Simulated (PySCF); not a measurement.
**Ionisation energy along the 14-electron series**

Calculated with PySCF 2.14 and a two-component X2C-1e Hamiltonian (Gaussian nucleus, no Breit or QED terms), each ion in its own even-tempered basis scaled to its charge; GMP2 freezes 1s2 and drops the highest virtual spinors. Values in eV. NIST values: (m) measured, (s) semi-empirical, (t) theoretical.

| ion | configuration | GHF (spin-free) | GMP2 (spin-free) | GHF (screened spin-orbit) | GMP2 (screened spin-orbit) | NIST |
| --- | --- | --- | --- | --- | --- | --- |
| Bh⁹³⁺ | [Ne] 3s2 3p2 | 15305.5 | 15306.6 | 17046.0 | 17047.9 | 17000 ± 400 (t) |
| Mt⁹⁵⁺ | [Ne] 3s2 3p2 | 15999.7 | 16000.9 | 17941.4 | 17943.2 | 17900 ± 400 (t) |

Question: Fill in the row of Hs⁹⁴⁺.

Answer: configuration: [Ne] 3s2 3p2; GHF (spin-free): 15650.2; GMP2 (spin-free): 15651.4; GHF (screened spin-orbit): 17488.6; GMP2 (screened spin-orbit): 17490.5; NIST: 17500 ± 400 (t).
